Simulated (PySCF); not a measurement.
## Unknown compound

The spectra below were simulated for a compound C5H10OSi.

1H NMR (600 MHz, computed): δ 4.97 (s, 3H), 4.24 (s, 2H), 1.61 (m, 1H), 1.23 (m, 2H), 0.54 (m, 2H).

13C{1H} NMR (computed): δ 69.8 (CH2), 34.1 (CH2), 14.5 (C), 4.6 (CH).

In vacuum, relativity neglected, averaged over atoms made equivalent by symmetry, fast rotation or ring inversion, single conformer. Geometry: GFN2-xTB; GIAO PBE0/pcSseg-1 shieldings; PySCF 2.14.

References, each an isolated molecule treated in the same way: TMS for 1H and 13C.

Question: Which of these isomers gave the spectra?
A. [SiH3]OC[C@]12C[C@H]1C2
B. C/C=C\C=C/O[SiH3]
C. CC#CC[SiH2]OC
D. CC1=CC[Si@]1(C)O

Answer: A. 

1. Rings plus π bonds: 2 (2 rings in the answer).
2. 4 carbon signals for 5 carbons: some carbons are equivalent by symmetry or fast rotation.
3. Carbon types of the structure: 1 × C, 1 × CH, 3 × CH2, leaving 3 H on heteroatoms.
4. δC 69.8: sp3 CH2 bonded to O; deshielded by the electronegative neighbour.
5. δC 34.1, 14.5, 4.6: three-membered-ring carbon.
6. δH 4.97: hydrogen on a silicon bonded to O.
7. δH 4.24: hydrogen on an sp3 CH2 bonded to O; its carbon carries O, which withdraws density.
8. δH 1.61, 1.23, 0.54: hydrogen on a three-membered-ring carbon.

The others: C/C=C\C=C/O[SiH3] would give 5 carbon signals, not 4; CC#CC[SiH2]OC would give 5 carbon signals, not 4; CC1=CC[Si@]1(C)O would give 5 carbon signals, not 4.

Shifts are as computed. Against solution values, carbons near 30 ppm lie about +3 ppm off and those near 130 ppm about +5 ppm. Of 1211 compounds with measured shifts, 218 miss one by over three times the rms of a fit or turn the order of signals round; such compounds aren't used in these exercises. Multiplicities follow the n + 1 count of equivalent neighbours, as no J values were calculated; m marks all less simple cases, F and P coupling included.

Cost: 4 timed runs behind this (PBE0/pcSseg-1 NMR shielding; inputs of 17 atoms) took 24 to 45 s of wall time each, on one thread (processor not recorded).
